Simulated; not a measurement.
Reactions of C2H6BBrO (`OBCCBr`).

Program: an electronic-structure code. Geometries: PBE0-D4/def2-TZVP. ΔE: electronic, gas phase. CCSD(T)/CBS adds triple-zeta CCSD(T) − MP2 to the extrapolated MP2 energy (def2 sets, frozen cores). This one scheme is used for every species, atoms too. DFT in def2-TZVPP. No spin–orbit coupling; open shells (•) take unrestricted orbitals. Spin–orbit coupling would lower the free atoms: a little for B, C, O; clearly for Br. Bonds to Br are less sure, by a few kJ/mol each and by 10 to 20 or more in all where they break to atoms, as the def2 sets lack core-valence functions. Scalar relativity is left out up to krypton. One conformer a species, not always the lowest.

```tsv
reaction	CCSD(T)/CBS(def2) (eV)
`OBCCBr` + H₂ → `BCCBr` + H₂O	?
`OBCCBr` + HBr → `BrCBr` + `CBO`	0.32
`OBCCBr` + `CC(=N)S` → `CC(=N)SBO` + `CCBr`	-0.65
`OBCCBr` + CH₄ → `CCCBr` + `BO`	0.54
`OBCCBr` → B• + Br• + 2 C• + 6 H• + O•	43.54
`OBCCBr` → `[CH2]` (triplet) + `OBCBr`	4.54
`OBCCBr` + H₂ → `CBO` + `CBr`	-0.60
`OBCCBr` → `CCB(O)Br`	?
`OBCCBr` + `NCS` → `OBNCS` + `CCBr`	-1.22
`OBCCBr` + BH₃ → `BCCBr` + `BO`	?
```

**Question.** Fill in the missing values. (An estimate is asked.)

**Answer.** Computed: `OBCCBr` + H₂ → `BCCBr` + H₂O: +1.30 eV; `OBCCBr` → `CCB(O)Br`: -1.33 eV; `OBCCBr` + BH₃ → `BCCBr` + `BO`: -0.01 eV.

Largest T1 diagnostic: 0.014, for `CC(=N)SBO`.

Wall-clock times of runs on species here (2 to 12 atoms): PBE0-D4/def2-TZVPP single point (20 runs), 0.05 to 6 s each; PBE0-D4/def2-TZVP vibrational analysis (15 runs), 0.15 s to 2.5 min each. They ran on 2 to 4 threads of various AMD EPYC and Arm Neoverse processors (where recorded). Some hosts were shared, so the times are rough. The program was a development build.
